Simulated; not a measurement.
Two members of one family (Same ligands, another metal), computed with an electronic-structure code in the gas phase; def2 core potentials for Ag, no spin–orbit coupling. The two geometries come from different levels. A negative affinity means that the extra electron isn't bound at that geometry and level; within about 0.2 eV of zero the sign isn't settled. Binding counts from free atoms in the multiplicity of their measured ground term, without zero-point energy. Names give formal oxidation states. A dash marks a value that wasn't run or was left out as unsound. The structures are stationary points that may keep the symmetry of their start. Remarks come from the PBE and PBE0 runs and from stability tests at other levels; not every state was tested. A HOMO above zero means that the electron is unbound at that level and held by the basis, or that self-interaction error raises the level; the energy of removing that electron tells which. HOMO above LUMO (over both spins in singlets and doublets, within one spin in higher multiplets; at PBE or PBE0), or a gap under 0.15 eV within one spin, warns that the state may not be the lowest or that an electron is smeared out.

First: Cu(CNMe)Cl (singlet, charge 0, r2SCAN-D4/def2-SVP geometry).

Cartesian coordinates in Å:
```
Cu 0.0657 -2.4983 0.9025
C 0.0210 -0.8201 0.2960
N -0.0081 0.2846 -0.1032
C -0.0419 1.6087 -0.5810
H 0.2081 2.3090 0.2307
H -1.0471 1.8464 -0.9597
H 0.6856 1.7334 -1.3971
Cl 0.1167 -4.4636 1.6119
```

| level | HOMO (eV) | LUMO (eV) | gap (eV) | vertical IE (eV) | vertical EA (eV) | vertical triplet (eV) | binding per atom (eV) |
| --- | --- | --- | --- | --- | --- | --- | --- |
| PBE-D4/def2-SVP | -5.29 | -1.85 | 3.44 | – | – | – | 4.19 |
| PBE-D4/def2-TZVP | -5.75 | -2.14 | 3.61 | 9.02 | – | 4.44 | 4.10 |
| PBE-D4/def2-TZVPD | -5.87 | -2.25 | 3.62 | – | -0.15 | – | 4.11 |
| r2SCAN-D4/def2-TZVP | -5.99 | -1.98 | 4.01 | 9.08 | – | 4.40 | 3.98 |
| r2SCAN-D4/def2-TZVPD | -6.07 | -2.06 | 4.01 | – | -0.26 | – | 3.99 |

Metal–donor distances: 1 × C 1.79 Å, 1 × Cl 2.09 Å. Remarks: gap within one spin near zero at PBE or PBE0 (+1 doublet), HOMO above zero (-1 doublet), gap within one spin near zero at PBE or PBE0 (-1 doublet).

Second: Ag(CNMe)Cl (singlet, charge 0, PBE0-D4/def2-SVP geometry).

```xyz
8

Ag   -1.6122   -2.2785    0.1804
C    -0.4489   -0.6359    0.0506
N     0.2183    0.3137   -0.0256
C     1.0327    1.4576   -0.1152
H     1.1300    1.9227    0.8755
H     0.5821    2.1798   -0.8111
H     2.0298    1.1764   -0.4819
Cl   -2.9318   -4.1357    0.3274
```

Task: Estimate the same table for the second.

Result: 
```json
{"level": "PBE-D4/def2-SVP", "HOMO (eV)": "-5.45", "LUMO (eV)": "-2.05", "gap (eV)": "3.40", "vertical IE (eV)": "–", "vertical EA (eV)": "–", "vertical triplet (eV)": "–", "binding per atom (eV)": "4.00"}
{"level": "PBE-D4/def2-TZVP", "HOMO (eV)": "-5.67", "LUMO (eV)": "-2.18", "gap (eV)": "3.50", "vertical IE (eV)": "9.07", "vertical EA (eV)": "–", "vertical triplet (eV)": "4.75", "binding per atom (eV)": "3.96"}
{"level": "PBE-D4/def2-TZVPD", "HOMO (eV)": "-5.74", "LUMO (eV)": "-2.22", "gap (eV)": "3.52", "vertical IE (eV)": "–", "vertical EA (eV)": "-0.11", "vertical triplet (eV)": "–", "binding per atom (eV)": "3.96"}
{"level": "r2SCAN-D4/def2-TZVP", "HOMO (eV)": "-5.92", "LUMO (eV)": "-1.99", "gap (eV)": "3.93", "vertical IE (eV)": "9.15", "vertical EA (eV)": "–", "vertical triplet (eV)": "4.87", "binding per atom (eV)": "3.84"}
{"level": "r2SCAN-D4/def2-TZVPD", "HOMO (eV)": "-5.98", "LUMO (eV)": "-2.02", "gap (eV)": "3.96", "vertical IE (eV)": "–", "vertical EA (eV)": "-0.24", "vertical triplet (eV)": "–", "binding per atom (eV)": "3.84"}
```

Metal–donor distances: 1 × C 2.02 Å, 1 × Cl 2.28 Å. Remarks: gap within one spin near zero at PBE or PBE0 (+1 doublet), HOMO above zero (-1 doublet), gap within one spin near zero at PBE or PBE0 (-1 doublet), gap within one spin near zero at PBE or PBE0 (triplet).

Run times: 26 timed runs behind this (inputs of 8 atoms) took 0.9 s to 2 min of wall time each (median 12 s), on 4 threads of Arm Neoverse V1 or Arm Neoverse V2. Among them: PBE-D4/def2-SVP single point (2 runs), 0.9 to 1.1 s each; PBE0-D4/def2-TZVP single point (2 runs), 2.4 to 3.1 s each; PBE-D4/def2-TZVPD single point (4 runs), 2.4 to 24 s each; r2SCAN-D4/def2-SVP relaxation, 15 s; r2SCAN-D4/def2-TZVPD single point (4 runs), 4.6 to 89 s each; r2SCAN-D4/def2-TZVP single point (6 runs), 3.3 s to 2 min each. Launch command: `dft run in.yaml --threads 4 --pin off --events-out ev --progress --plain --max-ram 3916MiB`. This isn't a like-for-like benchmark. The hosts were shared, and the program was a development build.
